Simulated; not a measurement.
The numbers below are computed, except where a source is named.
V4+, configuration [Ar] 3d1.

Code: a radial shooting solver on a logarithmic mesh with Libxc functionals. Model: non-relativistic Kohn-Sham, TPSS, spin-polarised, spherical densities, point nucleus; open shells are filled with parallel spins first; meta-GGA in the generalised Kohn-Sham scheme.

Energy parts (hartree):
total: -940.30777
kinetic: 939.57431
electron-nucleus: -2190.13661
Hartree: 353.85986
exchange-correlation: -43.60533

Orbitals (lengths in bohr, moments of r in powers of bohr; r(max) is where P^2 peaks; r(90%) holds 90 % of the orbital's charge):
1s down: occ. 1; eigenvalue (hartree) -198.2232; <r^2> 0.006023; r(90%) 0.119; <r> 0.06700; r(max) 0.04410
1s up: occ. 1; eigenvalue (hartree) -198.2230; <r^2> 0.006023; r(90%) 0.119; <r> 0.06700; r(max) 0.04410
2s up: occ. 1; eigenvalue (hartree) -24.07467; <r^2> 0.1139; r(90%) 0.482; <r> 0.3106; r(max) 0.2577
2s down: occ. 1; eigenvalue (hartree) -24.05664; <r^2> 0.1138; r(90%) 0.481; <r> 0.3104; r(max) 0.2576
2p up: occ. 3; eigenvalue (hartree) -20.58663; <r^2> 0.09319; r(90%) 0.451; <r> 0.2751; r(max) 0.2090
2p down: occ. 3; eigenvalue (hartree) -20.57233; <r^2> 0.09304; r(90%) 0.451; <r> 0.2749; r(max) 0.2089
3s up: occ. 1; eigenvalue (hartree) -4.54334; <r^2> 0.9864; r(90%) 1.38; <r> 0.9278; r(max) 0.8144
3s down: occ. 1; eigenvalue (hartree) -4.49495; <r^2> 0.9890; r(90%) 1.38; <r> 0.9289; r(max) 0.8138
3p up: occ. 3; eigenvalue (hartree) -3.57246; <r^2> 1.095; r(90%) 1.47; <r> 0.9697; r(max) 0.8291
3p down: occ. 3; eigenvalue (hartree) -3.52344; <r^2> 1.100; r(90%) 1.48; <r> 0.9719; r(max) 0.8287
3d up: occ. 1; eigenvalue (hartree) -2.05098; <r^2> 1.404; r(90%) 1.74; <r> 1.074; r(max) 0.8113
3d down: occ. 0; eigenvalue (hartree) -2.00235; <r^2> 1.429; r(90%) 1.76; <r> 1.083; r(max) 0.8116

The highest occupied level is 3d up at -55.810 eV. For comparison, the ionisation energy in NIST's Atomic Spectra Database is 65.282 eV (measured). In exact Kohn-Sham theory the highest level is minus the ionisation energy, but local and semilocal functionals leave it too shallow, through self-interaction and a potential that decays too fast; potentials with the right tail come closer. The spin density at the nucleus is -0.2317 e/bohr^3 (1s -0.0056, 2s -0.3879, 3s 0.1618), a Fermi contact field of -12.1 T. The density falls to 0.001 e/bohr^3 at r = 2.53 bohr. Summed over all electrons, <r^2> = 10.76 bohr^2, which gives a Langevin (diamagnetic) susceptibility term of -8.53 x 10^-6 cm^3/mol. Spin moment in Bohr magnetons: 1. Virial ratio -V/T = 2.00078.

Cost: the run behind this needed 0.23 s (wall time) on one thread (processor not recorded).
